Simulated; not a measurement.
Values are calculated unless marked as measured or tabulated.
Charge is removed step by step from the 6p level of neutral seaborgium, starting from [Rn] 5f14 6d4 7s2. Code: a radial shooting solver on a logarithmic mesh with Libxc functionals. Model: scalar-relativistic Kohn-Sham, PBE, spin-unpolarised, spherical densities, point nucleus.

[
 {"removed (e)": "0", "E - E(0) (eV)": "0.000", "eigenvalue (eV)": "-40.272", "E minus straight line (eV)": "0.000"},
 {"removed (e)": "0.125", "E - E(0) (eV)": "5.102", "eigenvalue (eV)": "-41.528", "E minus straight line (eV)": "-0.590"},
 {"removed (e)": "0.25", "E - E(0) (eV)": "10.364", "eigenvalue (eV)": "-42.827", "E minus straight line (eV)": "-1.021"},
 {"removed (e)": "0.375", "E - E(0) (eV)": "15.791", "eigenvalue (eV)": "-44.164", "E minus straight line (eV)": "-1.287"},
 {"removed (e)": "0.5", "E - E(0) (eV)": "21.386", "eigenvalue (eV)": "-45.535", "E minus straight line (eV)": "-1.383"},
 {"removed (e)": "0.625", "E - E(0) (eV)": "27.155", "eigenvalue (eV)": "-46.939", "E minus straight line (eV)": "-1.307"},
 {"removed (e)": "0.75", "E - E(0) (eV)": "33.101", "eigenvalue (eV)": "-48.372", "E minus straight line (eV)": "-1.053"},
 {"removed (e)": "0.875", "E - E(0) (eV)": "39.228", "eigenvalue (eV)": "-49.832", "E minus straight line (eV)": "-0.619"},
 {"removed (e)": "1", "E - E(0) (eV)": "45.539", "eigenvalue (eV)": "-51.319", "E minus straight line (eV)": "0.000"}
]

Removing the whole electron costs 45.539 eV by Delta-SCF, against 40.272 eV from minus the eigenvalue at the starting occupation. Slater's transition state (half an electron removed) gives 45.535 eV. Integrating minus the eigenvalue over the occupation (Janak's theorem) gives 45.621 eV. In this scalar-relativistic scheme the density is built from large components alone, so the theorem holds only approximately. The mean slope of the eigenvalue, de/dn, is 11.0 eV per electron.

Time and hardware: 9 timed runs behind this took 0.28 to 0.29 s of wall time each (median 0.29 s), on one thread (processor not recorded).
